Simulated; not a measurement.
Reactions of `[SiH3]CI`.

Computed with an electronic-structure code on PBE0-D4/def2-TZVP structures; ΔE is electronic, products minus reactants. CCSD(T)/CBS adds triple-zeta CCSD(T) − MP2 to the extrapolated MP2 energy (def2 sets, frozen cores). This one scheme is used for every species. Functionals use def2-TZVPP. Elements past krypton have def2 core potentials. For Br, Ge, I, Se, Sn outer-core shells are correlated without core-valence functions, which leaves a few kJ/mol of doubt a bond. Scalar relativity is left out up to krypton. Each species was taken in one conformer, which may not be the lowest.

```tsv
reaction	PBE-D4 (kJ/mol)	B2PLYP (kJ/mol)	ωB97M-V (kJ/mol)	CCSD/CBS(def2) (kJ/mol)	CCSD(T)/CBS(def2) (kJ/mol)
`[SiH3]CI` + `CC(C)C(C)Cl` → `Cl[SiH2]CI` + `CCC(C)C`	-139	-145	-144	-146	-143
`[SiH3]CI` + `C[SiH2][AlH][OH]` → `C[SiH2][AlH][O][SiH3]` + `CI`	-98	-115	-110	-113	-109
`[SiH3]CI` + `[AlH2][SeH]` → `[AlH2][Se][SiH3]` + `CI`	-68	-67	-66	-67	-67
`[SiH3]CI` + `[F][GeH2][CH2]Cl` → `[F][GeH2][CH2][SiH3]` + `ClCI`	-11	-8	-8	-7	-8
`[SiH3]CI` + `FB(Cl)[SeH]` → `FB([SiH3])[SeH]` + `ClCI`	160	175	181	178	176
`[SiH3]CI` + `[OH][SnH3]` → `[SiH3]C[O][SnH3]` + HI	59	62	60	68	69
`[SiH3]CI` + HBr → `BrCI` + SiH₄	61	63	68	70	68
`[SiH3]CI` + `F[SiH2]Cl` → `F[SiH](Cl)C[SiH3]` + HI	-67	-62	-71	-62	-61
```

Largest T1 diagnostic: 0.014, for `[OH][SnH3]`.

Wall-clock times of runs on species here: CCSD(T)/def2-TZVPP single point (22 runs), 0.8 s to 7.1 min each. They ran on 2 to 4 threads of various AMD EPYC, Arm Neoverse and Intel Xeon processors (where recorded), plus one NVIDIA H100 GPU for 3 of the runs. Some shared hosts and GPUs; development build.
